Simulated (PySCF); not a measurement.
The numbers below are computed, except where a source is named.
Ge3H5O3

Ge3H5O3 is a small molecule, neutral, doublet. The structure was relaxed in the gas phase by PBE0-D3(BJ)/def2-SVP. No frequency run checks that it is a minimum.

SMILES: [O]1[GeH][O][GeH2][O][GeH2]1

Coordinates in Å:
```
O1      1.354    1.009    0.553
Ge2     1.599   -0.192   -0.736
O3      0.041   -0.964   -1.076
Ge4    -1.544   -0.805   -0.298
O5     -1.430    0.472    0.933
Ge6    -0.175    1.727    1.130
H7      2.054    0.519   -2.019
H8      2.581   -1.241   -0.197
H9     -1.887   -2.112    0.430
H10    -2.552   -0.388   -1.380
H11    -0.009    1.946    2.670
```

EPR values by unrestricted B3LYP, IGLO-III on O, def2-TZVP-core on Ge, pcH-1 on H (-core: s and p functions uncontracted, three tight s functions added).

Question: Predict g and the largest hyperfine couplings. Where does the spin sit?

Answer: g = 1.9947, 2.0002, 2.0032. The spin sits on Ge6 (64 %, bonded to 2 O + 1 H) by Mulliken populations.
```
atom  isotope  isotropic (MHz)  dipolar, principal values (MHz)
 Ge6     73Ge           -335.0                -47.6, 22.8, 24.8
 H11       1H            340.4                  -3.3, -0.3, 3.7
  O5      17O            -31.1                -37.2, 18.3, 18.9
  O1      17O            -30.8                -37.4, 18.4, 19.0
  H9       1H              9.0                  -1.0, -0.8, 1.8
  H8       1H              8.9                  -1.0, -0.8, 1.9
```

Question: How do the isotropic couplings move with BHandHLYP?

Answer: Ge6 -335.0 to -353.4 MHz, H11 340.4 to 334.2 MHz, O5 -31.1 to -36.5 MHz, O1 -30.8 to -36.3 MHz.

Hyperfine couplings lack scalar relativity, which matters from Cu on.

Cost: of two timed runs behind this (inputs of 11 atoms), the shorter took 13 min of wall time and the longer 15 min, on one thread of Arm Neoverse V2. The hosts were shared with other jobs.
